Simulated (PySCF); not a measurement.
The 15-electron isoelectronic series, spin-free X2C

Calculated with PySCF 2.14 from differences of total energies of unrestricted determinants, without spin-orbit coupling. Each ion has its own even-tempered basis scaled to its charge (25s16p6d6f5g for the first); frozen: 1s2. Ionisation energies in eV.

```json
{"ion": "S+", "configuration": "[Ne] 3s2 3p3 (4S)", "UHF": "22.728", "LDA": "23.392", "PBE": "23.306", "PBE0": "23.374", "r2SCAN": "23.504", "MP2 (outer shells)": "23.231", "NIST (with spin-orbit, Breit and QED)": "23.338"}
{"ion": "Co(12+)", "configuration": "[Ne] 3s2 3p3 (4S)", "UHF": "375.71", "LDA": "376.52", "PBE": "376.48", "PBE0": "376.61", "r2SCAN": "377.03", "MP2 (outer shells)": "376.36", "NIST (with spin-orbit, Breit and QED)": "378.5 ± 0.7 (s)"}
{"ion": "W(59+)", "configuration": "[Ne] 3s2 3p3 (4S)", "UHF": "6235.7", "LDA": "6235.1", "PBE": "6236.2", "PBE0": "6236.4", "r2SCAN": "6237.8", "MP2 (outer shells)": "6236.4", "NIST (with spin-orbit, Breit and QED)": "6093 ± 5 (s)"}
{"ion": "Bi(68+)", "configuration": "[Ne] 3s2 3p3 (4S)", "UHF": "8231.6", "LDA": "8230.5", "PBE": "8231.9", "PBE0": "8232.2", "r2SCAN": "8233.8", "MP2 (outer shells)": "8232.3", "NIST (with spin-orbit, Breit and QED)": "8010 ± 50 (t)"}
{"ion": "At(70+)", "configuration": "[Ne] 3s2 3p3 (4S)", "UHF": "8717.6", "LDA": "8716.3", "PBE": "8717.8", "PBE0": "8718.2", "r2SCAN": "8719.9", "MP2 (outer shells)": "8718.5", "NIST (with spin-orbit, Breit and QED)": "8480 ± 60 (t)"}
{"ion": "Fr(72+)", "configuration": "[Ne] 3s2 3p3 (4S)", "UHF": "9219.6", "LDA": "9218.2", "PBE": "9219.8", "PBE0": "9220.1", "r2SCAN": "9221.9", "MP2 (outer shells)": "9220.4", "NIST (with spin-orbit, Breit and QED)": "8950 ± 70 (t)"}
```

Each ion has its own basis, which adds noise of up to about 0.1 % along the series.

NIST values marked (s) are semi-empirical, (t) theoretical. Open shells are high-spin determinants of the terms that Hund's rules give; for the heavier ions, far from LS coupling, these are not the ground levels.

Spin-orbit coupling of the open shells is absent from the calculated values and included in NIST's; it grows fast with Z.
